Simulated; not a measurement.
Reactions of `[CH3][InH][SH]`.

Program: an electronic-structure code. Geometries: PBE0-D4/def2-TZVP. ΔE: electronic, gas phase. CCSD(T)/CBS adds triple-zeta CCSD(T) − MP2 to the extrapolated MP2 energy (def2 sets, frozen cores). This one scheme is used for every species, atoms too. Functionals use def2-TZVPP. Open shells (•) are unrestricted, without spin–orbit coupling. Spin–orbit coupling would lower the free atoms: a little for Cl. def2 core potentials past Kr. For In outer-core shells are correlated without core-valence functions, so the limit isn't a true one: a few kJ/mol of doubt a bond, and 10 to 20 or more in all where bonds break to atoms. Each species was taken in one conformer, which may not be the lowest.

```csv
reaction,HF/CBS(def2) (kcal/mol),ωB97M-V (kcal/mol)
`[CH3][InH][SH]` + `NC(F)[SiH3]` → `C[SiH2]C(N)F` + `[SH][InH2]`,-4.9,-5.2
`[CH3][InH][SH]` + HCl → `[CH3][InH][Cl]` + H₂S,-11.7,-8.5
`[CH3][InH][SH]` + `[AlH2][NH][AlH2]` → `C[N]([AlH2])[AlH2]` + `[SH][InH2]`,19.1,19.3
`[CH3][InH][SH]` + `[OH]`• → `[CH3][In][SH]`• + H₂O,-33.1,-49.4
`[CH3][InH][SH]` + Cl• → `[CH3][In][SH]`• + HCl,-22.6,-32.7
`[CH3][InH][SH]` + `[SiH3]`• → `[CH3][In][SH]`• + SiH₄,-21.8,-22.7
```

Question: Give the CCSD(T)/CBS values in the same order. (Best estimate.)

Answer: the program gave: -3.3, -7.9, 21.0, -51.4, -32.6, -22.1 kcal/mol.

Largest T1 diagnostic: 0.016, for `[CH3][In][SH]`•.

Wall times of runs on species here (2 to 13 atoms): PBE0-D4/def2-TZVPP single point (14 runs), 0.2 to 4.8 s each; PBE0-D4/def2-TZVP vibrational analysis (13 runs), 0.8 s to 3.5 min each. They ran on 2 to 4 threads of various AMD EPYC, Arm Neoverse and Intel Xeon processors (where recorded). Some hosts were shared with other jobs. The program was a development build.
